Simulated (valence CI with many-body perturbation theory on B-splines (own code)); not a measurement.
Lv66+: E2, M1 decay

Computed by configuration interaction combined with many-body perturbation theory (CI+MBPT): four valence electrons over a frozen Dirac-Fock core [Kr] 4d10, a basis of 8 s, 8 p, 9 d, 9 f, 6 g, 3 h, 2 i functions for each j, with the one-electron correlation potential Σ1 (screened to all orders), the two-electron term Σ2, the three-electron term Σ3, Breit, model QED; selected single and double excitations, second order for the rest (own B-spline code, finite nucleus).

The last digits are not significant, and no measured levels were compared; by estimate large intervals hold to a few tenths of a per cent, small ones and those within an open d or f shell to about a per cent. Only levels of the ground parity were solved; by the run's estimate the other parity begins above the list, which can be wrong where configurations are misplaced. The start configuration was taken from a lighter ion of the sequence.

Lines 51 to 100 of 120 in falling wavelength, among levels below 1198400 cm⁻¹, chosen from the decays that carry over 1 % of a level's rate. Wavelengths and rates use the calculated energies. Electric multipoles are in the length gauge, E1 and E2 with the static RPA response of the core. S is in atomic units (e²a₀⁴ for E2 and M2, e²a₀⁶ for E3), for M1 in squared Bohr magnetons. Weak lines are less certain than strong ones. Lines between different terms over intervals too small for the method are left out, as are lines whose strength nearly cancels.

Levels are named by their leading jj configuration (3d3/2^4 stands for four electrons in 3d with j = 3/2), which in mixed levels can hold well under half, so a name can repeat and another be missing. Letters in brackets count levels of one name in rising energy.

| λ vac (nm) | Upper | Lower | Type | A (s⁻¹) | S (a.u.) |
| --- | --- | --- | --- | --- | --- |
| 25.29 | (4f5/2^2 4f7/2^2) J=7 [a] | (4f5/2^3 4f7/2) J=6 [a] | M1 | 1.04e+06 | 9.34e+00 |
| 25.24 | (4f5/2^2 4f7/2^2) J=4 [b] | (4f5/2^3 4f7/2) J=5 [b] | M1 | 9.95e+04 | 5.34e-01 |
| 25.09 | (4f5/2^3 4f7/2) J=2 [a] | (4f5/2^4) J=2 | M1 | 8.14e+05 | 2.39e+00 |
| 25.09 | (4f5/2^2 4f7/2^2) J=8 [a] | (4f5/2^3 4f7/2) J=8 | M1 | 1.08e+06 | 1.08e+01 |
| 24.87 | (4f5/2^2 4f7/2^2) J=8 [a] | (4f5/2^3 4f7/2) J=7 | M1 | 5.11e+05 | 4.95e+00 |
| 24.75 | (4f5/2^2 4f7/2^2) J=2 [a] | (4f5/2^3 4f7/2) J=3 [b] | M1 | 5.75e+05 | 1.62e+00 |
| 24.74 | (4f5/2^2 4f7/2^2) J=1 [a] | (4f5/2^3 4f7/2) J=2 [b] | M1 | 8.63e+05 | 1.45e+00 |
| 24.59 | (4f5/2^2 4f7/2^2) J=2 [b] | (4f5/2^3 4f7/2) J=2 [b] | M1 | 1.35e+06 | 3.72e+00 |
| 24.59 | (4f5/2^2 4f7/2^2) J=6 [b] | (4f5/2^3 4f7/2) J=5 [b] | M1 | 3.93e+05 | 2.82e+00 |
| 24.55 | (4f5/2^2 4f7/2^2) J=4 [a] | (4f5/2^3 4f7/2) J=3 [a] | M1 | 7.22e+05 | 3.56e+00 |
| 24.52 | (4f5/2^3 4f7/2) J=3 [b] | (4f5/2^4) J=2 | M1 | 1.79e+06 | 6.86e+00 |
| 24.46 | (4f5/2^2 4f7/2^2) J=3 [a] | (4f5/2^3 4f7/2) J=3 [b] | M1 | 1.14e+05 | 4.34e-01 |
| 24.42 | (4f5/2^2 4f7/2^2) J=4 [c] | (4f5/2^3 4f7/2) J=5 [b] | M1 | 5.93e+04 | 2.88e-01 |
| 24.42 | (4f5/2^2 4f7/2^2) J=5 [b] | (4f5/2^3 4f7/2) J=5 [b] | M1 | 6.86e+05 | 4.07e+00 |
| 24.00 | (4f5/2^2 4f7/2^2) J=5 [a] | (4f5/2^3 4f7/2) J=6 [a] | M1 | 8.51e+04 | 4.80e-01 |
| 23.92 | (4f5/2^2 4f7/2^2) J=3 [a] | (4f5/2^3 4f7/2) J=2 [a] | M1 | 1.39e+06 | 4.95e+00 |
| 23.91 | (4f5/2^2 4f7/2^2) J=2 [a] | (4f5/2^3 4f7/2) J=3 [a] | M1 | 4.71e+05 | 1.19e+00 |
| 23.85 | (4f5/2^2 4f7/2^2) J=6 [a] | (4f5/2^3 4f7/2) J=5 [a] | M1 | 2.99e+06 | 1.95e+01 |
| 23.73 | (4f5/2^3 4f7/2) J=4 [a] | (4f5/2^4) J=4 | M1 | 1.41e+06 | 6.29e+00 |
| 23.64 | (4f5/2^2 4f7/2^2) J=3 [a] | (4f5/2^3 4f7/2) J=3 [a] | M1 | 6.98e+05 | 2.39e+00 |
| 23.58 | (4f5/2^2 4f7/2^2) J=2 [b] | (4f5/2^3 4f7/2) J=3 [b] | M1 | 1.99e+05 | 4.83e-01 |
| 23.52 | (4f5/2^3 4f7/2) J=2 [b] | (4f5/2^4) J=2 | M1 | 2.83e+05 | 6.83e-01 |
| 23.07 | (4f5/2^2 4f7/2^2) J=2 [b] | (4f5/2^3 4f7/2) J=2 [a] | M1 | 6.35e+05 | 1.45e+00 |
| 23.07 | (4f5/2^2 4f7/2^2) J=2 [c] | (4f5/2^3 4f7/2) J=2 [b] | M1 | 1.60e+05 | 3.64e-01 |
| 23.02 | (4f5/2^2 4f7/2^2) J=2 [a] | (4f5/2^3 4f7/2) J=1 [a] | M1 | 1.52e+06 | 3.44e+00 |
| 22.93 | (4f5/2^2 4f7/2^2) J=4 [b] | (4f5/2^3 4f7/2) J=3 [b] | M1 | 8.46e+05 | 3.40e+00 |
| 22.91 | (4f5/2^2 4f7/2^2) J=9 | (4f5/2^3 4f7/2) J=8 | M1 | 1.09e+06 | 9.26e+00 |
| 22.65 | (4f5/2^2 4f7/2^2) J=5 [a] | (4f5/2^3 4f7/2) J=4 [a] | M1 | 1.53e+06 | 7.26e+00 |
| 22.64 | (4f5/2^2 4f7/2^2) J=4 [a] | (4f5/2^3 4f7/2) J=4 [a] | M1 | 1.87e+06 | 7.25e+00 |
| 22.61 | (4f5/2^2 4f7/2^2) J=3 [b] | (4f5/2^3 4f7/2) J=2 [b] | M1 | 2.61e+05 | 7.82e-01 |
| 22.49 | (4f5/2^2 4f7/2^2) J=8 [b] | (4f5/2^3 4f7/2) J=8 | M1 | 9.67e+03 | 6.93e-02 |
| 22.41 | (4f5/2^3 4f7/2) J=6 [a] | (4f5/2^4) J=4 | E2 | 1.27e+02 | 8.33e-04 |
| 22.31 | (4f5/2^2 4f7/2^2) J=8 [b] | (4f5/2^3 4f7/2) J=7 | M1 | 5.06e+05 | 3.54e+00 |
| 22.25 | (4f5/2^2 4f7/2^2) J=4 [c] | (4f5/2^3 4f7/2) J=3 [b] | M1 | 1.71e+06 | 6.29e+00 |
| 22.21 | (4f5/2^2 4f7/2^2) J=4 [b] | (4f5/2^3 4f7/2) J=3 [a] | M1 | 3.24e+05 | 1.18e+00 |
| 22.18 | (4f5/2^2 4f7/2^2) J=2 [c] | (4f5/2^3 4f7/2) J=3 [b] | M1 | 4.33e+05 | 8.77e-01 |
| 22.12 | (4f5/2^2 4f7/2^2) J=1 [a] | (4f5/2^3 4f7/2) J=1 [a] | M1 | 8.61e+05 | 1.04e+00 |
| 21.95 | (4f5/2^3 4f7/2) J=3 [a] | (4f5/2^4) J=4 | M1 | 5.37e+05 | 1.47e+00 |
| 21.87 | (4f5/2^2 4f7/2^2) J=3 [a] | (4f5/2^3 4f7/2) J=4 [a] | M1 | 1.04e+05 | 2.83e-01 |
| 21.75 | (4f5/2^2 4f7/2^2) J=3 [b] | (4f5/2^3 4f7/2) J=3 [b] | M1 | 2.04e+05 | 5.45e-01 |
| 21.73 | (4f5/2^2 4f7/2^2) J=2 [c] | (4f5/2^3 4f7/2) J=2 [a] | M1 | 6.88e+05 | 1.31e+00 |
| 21.57 | (4f5/2^2 4f7/2^2) J=4 [c] | (4f5/2^3 4f7/2) J=3 [a] | M1 | 2.14e+05 | 7.16e-01 |
| 21.51 | (4f5/2^2 4f7/2^2) J=6 [b] | (4f5/2^3 4f7/2) J=7 | M1 | 4.12e+04 | 1.98e-01 |
| 21.50 | (4f5/2^2 4f7/2^2) J=2 [c] | (4f5/2^3 4f7/2) J=3 [a] | M1 | 7.22e+05 | 1.33e+00 |
| 21.32 | (4f5/2^2 4f7/2^2) J=3 [b] | (4f5/2^3 4f7/2) J=2 [a] | M1 | 2.45e+05 | 6.17e-01 |
| 21.29 | (4f5/2^3 4f7/2) J=3 [b] | (4f5/2^4) J=4 | M1 | 7.32e+04 | 1.83e-01 |
| 21.27 | (4f5/2^2 4f7/2^2) J=6 [b] | (4f5/2^3 4f7/2) J=6 [a] | M1 | 4.83e+05 | 2.24e+00 |
| 21.14 | (4f5/2^2 4f7/2^2) J=5 [b] | (4f5/2^3 4f7/2) J=6 [a] | M1 | 3.92e+05 | 1.51e+00 |
| 21.10 | (4f5/2^2 4f7/2^2) J=3 [b] | (4f5/2^3 4f7/2) J=3 [a] | M1 | 7.61e+04 | 1.85e-01 |
| 21.10 | (4f5/2^2 4f7/2^2) J=7 [b] | (4f5/2^3 4f7/2) J=8 | M1 | 3.23e+05 | 1.68e+00 |

Time and hardware: a run of the calculation behind this took 4.7 min on one thread of Intel Xeon Platinum 8375C (Ice Lake). The host was shared, so the time is rough.
